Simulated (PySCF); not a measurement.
# A series of derivatives of CO[SiH](N)O

Parent skeleton `[CH3:1][O:2][SiH:3]([NH2:4])[OH:5]`; one hydrogen on atom 3 is replaced by X. Hydrogens on one atom are averaged.

How the numbers were obtained: GFN2-xTB structure, shieldings: GIAO PBE0/pcSseg-1, in PySCF 2.14 (no relativistic terms, a single conformation, gas phase, one averaged value for each set of equivalent atoms).

δ = σ(ref) − σ, references computed at the same level: ¹³C, ²⁹Si, ¹H vs TMS; H2O for ¹⁷O; ¹⁵N against NH3.

Question: Give δ (ppm) for X = COOH, iPr, N(SiH3)2, CONMe2, NHCHO, allyl, NH2, OCOCH3, 2-furyl.

Answer: 
```
       X                         SMILES    C1    O2    Si3    N4    O5  H(C1)
    COOH           CO[Si@@](N)(O)C(=O)O  53.4  23.6  -63.4  24.3  55.7   4.11
     iPr             CO[Si@](N)(O)C(C)C  52.5  16.8  -30.2  23.2  46.2   3.75
N(SiH3)2  CO[Si@@](N)(O)N([SiH3])[SiH3]  52.4  26.8  -52.3  22.1  51.4   4.02
  CONMe2       CO[Si@@](N)(O)C(=O)N(C)C  52.2  26.8  -58.9  27.4  52.8   4.00
   NHCHO              CO[Si@](N)(O)NC=O  53.6  31.4  -56.5  27.5  42.9   4.14
   allyl             C=CC[Si@@](N)(O)OC  52.9  31.6  -38.8  30.8  36.1   3.89
     NH2                  CO[Si](N)(N)O  53.5  26.9  -50.8  25.4  42.0   3.91
  OCOCH3           CO[Si@](N)(O)OC(C)=O  52.4  20.5  -64.2  22.6  53.3   3.94
 2-furyl          CO[Si@@](N)(O)c1ccco1  53.8  35.8  -55.0  27.9  47.7   4.21
```

Question: Which position responds most, and to which substituents?

Answer: Si3: from -64.2 ppm with OCOCH3 to -30.2 ppm with iPr.

Unscaled 17O shifts of doubly bonded oxygen tend to come out too high, by tens of ppm or more. Experimental scales use liquid or dissolved standards, which lie at an offset from isolated H2O (liquid H2O: subtract about 36 ppm) and NH3 (liquid NH3: subtract about 20 ppm).

Cost: 9 timed runs behind this (PBE0/pcSseg-1 NMR shielding; inputs of 14 to 22 atoms) needed 29 s to 1.8 min of wall time each (median 69 s), on one thread of Arm Neoverse N1. The hosts were shared with other jobs, which can slow a run.
